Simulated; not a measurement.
Total energies of AlH2(OiPr) (C₃H₉AlO) from the program at PBE-D4/def2-TZVP, gas phase (1 Eh = 27.2114 eV = 2625.5 kJ/mol). The reference geometry is relaxed at r2SCAN-D4/def2-SVP.

```json
{"state": "charge 0 singlet", "geometry": "reference", "energy (Eh)": "-437.11920"}
{"state": "charge 1 doublet", "geometry": "reference", "energy (Eh)": "-436.77777"}
{"state": "charge 1 doublet", "geometry": "relaxed at r2SCAN-D4/def2-SVP", "energy (Eh)": "-436.78791"}
{"state": "free Al atom (doublet)", "geometry": "–", "energy (Eh)": "-242.22759"}
{"state": "free H atom (doublet)", "geometry": "–", "energy (Eh)": "-0.49962"}
{"state": "free O atom (triplet)", "geometry": "–", "energy (Eh)": "-75.00967"}
{"state": "free C atom (triplet)", "geometry": "–", "energy (Eh)": "-37.79597"}
```

(1) Work out the vertical ionisation energy to the doublet.

(2) How much does the charge 1 doublet relax, and what is the adiabatic ionisation energy?

(3) What is the binding energy per atom against free atoms?

(1) E(charge 1 doublet) − E(charge 0 singlet) = -436.77777 − (-437.11920) = 0.34143 Eh = 9.29 eV. For comparison, −ε of the highest occupied level is 6.35 eV at this level, 2.94 eV less.

(2) Relaxation: -436.77777 − (-436.78791) = 0.01014 Eh = 0.28 eV. Adiabatic ionisation energy: 0.33129 Eh = 9.01 eV, without zero-point energy. 

(3) Atoms: 1 × (-242.22759) + 9 × (-0.49962) + 1 × (-75.00967) + 3 × (-37.79597) = -435.12175 Eh. Binding: -435.12175 − (-437.11920) = 1.99745 Eh = 54.35 eV, or 3.88 eV for each of 14 atoms (no zero-point energy, no counterpoise term).

Cost: 3 timed runs behind this (PBE-D4/def2-TZVP single point; inputs of 14 atoms) needed 3.2 to 5.5 s of wall time each, on 2 threads of AMD EPYC 7R13. Launch command: `dft run in.yaml --threads 2 --pin off --events-out ev --progress --plain --max-ram 22528MiB --backend cpu`. The hosts were shared, so the times are rough. The program was a development build.
